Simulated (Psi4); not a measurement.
Al2Cl4F2, singlet, at a GFN2-xTB geometry (such geometries of metal compounds can be far from the true shape), with bond 4-1 (Al–Cl) at 2.2 times its length. HF here is restricted (closed-shell); with a bond stretched this far, an unrestricted solution may lie lower and have another dipole moment.

Input for Psi4:
```
memory 2 GB

molecule mol {
0 1
Al    1.464193   -0.010430    0.005977
Al   -1.464193    0.010430   -0.005977
F     0.008244    1.158361    0.001778
Cl    3.026045   -0.027903    4.147660
Cl    2.189512   -0.012710   -1.870747
F    -0.008244   -1.158361   -0.001778
Cl   -2.189512    0.012710    1.870747
Cl   -2.174126    0.018372   -1.888560
}

set {
  basis sto-3g
  reference rhf
  stability_analysis check
  scf_type pk
}

energy('scf')
print_variables()
```

What number of basis functions does HF/STO-3G in Psi4 give?

64

What dipole moment does HF/STO-3G give?

9.71 D

Predict the total energy from HF/STO-3G.

-2492.6960 Eh

Give the nuclear repulsion energy at the level HF/STO-3G.

847.9012 Eh
